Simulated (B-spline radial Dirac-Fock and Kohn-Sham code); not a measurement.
## Cm⁵⁺: non-radiative channels of the M5 vacancy

System: curium as Cm⁵⁺, configuration [Rn] 5f5.

These are calculated numbers from a B-spline atomic structure program; the model is one-electron (LDA, Dirac) transition rates at Dirac-Fock energies. Kinetic energies are configuration averages from the vacuum level; the two-hole energies are estimated from single-hole states.

```
transition  kinetic energy (eV)  width (meV)  share (%)
   M5-N1N5               1334.2          123        3.1
   M5-N2N5               1515.2          124        3.2
   M5-N3N5               1816.2          176        4.5
   M5-N4N5               2101.3          256        6.5
   M5-N5N5               2156.0          281        7.1
   M5-N4N7               2496.8          158        4.0
   M5-N5N6               2537.0          245        6.2
   M5-N5N7               2553.6          398       10.1
   M5-N6N7               2931.9          708       18.0
   M5-N7N7               2947.0          483       12.3
```

The listed channels hold 75 % of the non-radiative rate. Summed by principal shells, of 3.93 eV in all: MNN 81.6 %, MNO 16.5 %, MOO 1.0 %, MNP 0.8 %.
